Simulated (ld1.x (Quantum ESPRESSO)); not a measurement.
# Before and after: TM potential for Pu (Z = 94)

* Element: plutonium (Pu)
* Generator: ld1.x (Quantum ESPRESSO) 7.5
* Type: norm-conserving Troullier–Martins (Kleinman–Bylander form)
* Functional: LDA (PZ)
* Relativity: scalar-relativistic
* Frozen core: [Xe] 4f14 5d10 6s2
* Valence charge: 14
* Reference configuration: 5f6 6p6 6d0 7s2 7p0
* Partial waves: 6p (bound): rc 2.55 bohr; 6d (bound, empty): rc 3.70 bohr; 5f (bound): rc 1.80 bohr; 7s (bound): rc 3.00 bohr
* Local potential: the s channel
* Core correction: a·sin(br)/r model core, default radius (core density twice the valence density)

Change: core correction none.

Cutoffs: the cutoffs (Ry, on a coarse ladder) from which the occupation-weighted sum of valence levels, in a spherical-Bessel basis at the reference potential, stays within 10 and 1 mRy of its value at 400 Ry; they do not see the model core or the augmentation charge, which bear on the density cutoff. Errors are all-electron minus pseudo energies relative to the spin-unpolarised reference configuration.

How do hardness, ghosts and transferability respond?

The potential gets neither clearly harder nor softer (100 Ry and 110 Ry → 100 Ry and 110 Ry); of the 9 tests that both files solve, the error grows in 2 and shrinks in 3 by more than 15 % and 0.3 meV (median size 229.5 → 181.8 meV); neither file shows a bound ghost. The default core radius of the base comes out at 1.09 bohr.

```csv
quantity,base,changed
"cutoff, loose",100 Ry,100 Ry
"cutoff, tight",110 Ry,110 Ry
bound ghosts,none,none
"error for 5f6 6p6 6d0 7s1 7p0, meV [ΔE 6.58 eV]",-9.7,-8.5
"error for 5f6 6p6 6d0 7s0 7p0, meV [ΔE 18.56 eV]",-45,-36
"error for 5f5 6p6 6d0 7s0 7p0, meV [ΔE 40.46 eV]",-230,-182
"error for 5f6 6p6 6d0.5 7s1.5 7p0, meV [ΔE 1.29 eV]",-1.4,-1.2
"error for 5f6 6p6 6d0 7s0 7p2, meV [ΔE 6.53 eV]",-563,-557
"error for 5f6 6p5 6d0 7s2 7p0, meV [ΔE 27.08 eV]",-129,-114
"error for 5f4 6p6 6d0 7s0 7p0, meV [ΔE 76.36 eV]",-1138,-910
"error for 5f6 6p6 6d0 7s2 7p0 (spin-polarised), meV [ΔE -4.05 eV]",+612,+5119
"error for 5f6 6p6 6d0 7s1 7p0 (spin-polarised), meV [ΔE 2.06 eV]",+581,+5118
s: phases at 4.01 bohr within 0.05 rad from the reference energy up to (Ry; the scan ends near 5),1.1,1.1
p: phases at 4.01 bohr within 0.05 rad from the reference energy up to (Ry; the scan ends near 5),-0.3,-0.3
d: phases at 4.01 bohr within 0.05 rad from the reference energy up to (Ry; the scan ends near 5),1.0,1.0
f: phases at 4.01 bohr within 0.05 rad from the reference energy up to (Ry; the scan ends near 5),0.4,0.4
```

Timing: of two timed runs behind this, the shorter took 3.5 s of wall time and the longer 5 s, on one thread (processor not recorded).
